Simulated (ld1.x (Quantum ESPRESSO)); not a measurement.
**gallium (Ga): PAW pseudisation with LDA (PZ), scalar-relativistic reference atom.**

Ga (Z = 31), PAW, made with ld1.x (Quantum ESPRESSO) 7.5 (LDA (PZ), scalar-relativistic). Core [Ne], reference 3s2 3p6 3d10 4s2 4p1. Waves: 3s (bound): rcut 0.85, rcutus 0.95 bohr; 4s (bound): rcut 0.85, rcutus 0.95 bohr; 3p (bound): rcut 0.95, rcutus 1.10 bohr; 4p (bound): rcut 0.95, rcutus 1.10 bohr; 3d (bound): rcut 0.75, rcutus 0.90 bohr; 3d channel at -0.65 Ry: rcut 0.75, rcutus 0.90 bohr. Local part: all-electron potential smoothed inside 0.70 bohr (lloc = -1). Core correction: Bessel-smoothed model core inside 0.46 bohr. Augmentation charge: PSQ, radius 0.80 bohr.

All-electron outer shells of the reference configuration (LDA (PZ), scalar-relativistic, ld1.x):

```tsv
shell	level (eV)	outermost node (bohr)	outermost maximum (bohr)
2s	-1260.06	0.07	0.18
2p	-1098.21	–	0.15
3s	-147.43	0.27	0.56
3p	-98.65	0.24	0.56
3d	-19.40	–	0.53
4s	-9.17	0.81	1.87
4p	-2.74	0.87	2.53
```

(1) Is the overlap operator S = 1 + Σ q|β⟩⟨β| positive definite (Bessel basis up to 400 Ry)?

(2) Tests: 3s2 3p6 3d10 4s2 4p0; 3s2 3p6 3d10 4s1 4p0; 3s2 3p6 3d10 4s0 4p0; 3s1 3p6 3d10 4s2 4p1; 3s2 3p5 3d10 4s2 4p1; 3s2 3p6 3d9 4s2 4p1; 3s2 3p6 3d10 4s0 4p3. Which has the largest error in its energy relative to the reference configuration, and how large is it?

## Answers

(1) No: its lowest eigenvalue is -0.581, in the s channel, so the generalised eigenproblem breaks down once the basis is large enough.

(2) 3s2 3p5 3d10 4s2 4p1, with -33 meV (all-electron minus pseudo) on +108.02 eV.

The ghost test of this file was not conclusive. Its overlap operator is not positive definite in a basis up to 400 Ry (lowest eigenvalue s -0.58, p -0.45), so the file is unfit for use: the generalised eigenproblem breaks down once the basis is large enough, and its test numbers describe a broken file.

Run time: the run behind this took 2 s of wall time on one thread (processor not recorded).
